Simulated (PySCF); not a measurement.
Cost against size for one kind of job: PySCF 2.14.0, density-fitted response routines, GIAO PBE0/pcSseg-1 NMR shielding, non-relativistic, gas phase; work: shieldings, ring-centre shieldings, charges and field gradients. Hardware: an Arm Neoverse N1 with one thread, no GPU, shared host. The host was shared with other jobs, so the times are rough.

```tsv
species (SMILES)	atoms	electrons	basis functions	SCF cycles	wall time
CC1=CC[Si@]1(C)O	17	62	176	14	?
FC(F)[SiH2]n1cccc1	16	76	195	14	61 s
C=Cc1nccn1[SiH2]Cl	16	82	202	14	65 s
O=C1CC[PH+](P)CC1	19	78	205	15	68 s
[SiH3]CN([SiH2]Cl)C1CC1	20	88	217	12	77 s
C=C[C@@H](BC)C1=C[SiH2]C1	22	74	225	14	89 s
C=C[C@@]1(S(=O)(=O)O)[SiH2][C@@H]1C	20	94	234	14	97 s
N[SiH2]COC1CCCC1	24	80	235	14	1.7 min
Br[C@@H]1[SiH2]C[C@H]1OC1CC1	20	104	239	12	1.8 min
```

Problem. Estimate the withheld figures.

Solution. `CC1=CC[Si@]1(C)O`: 45 s.
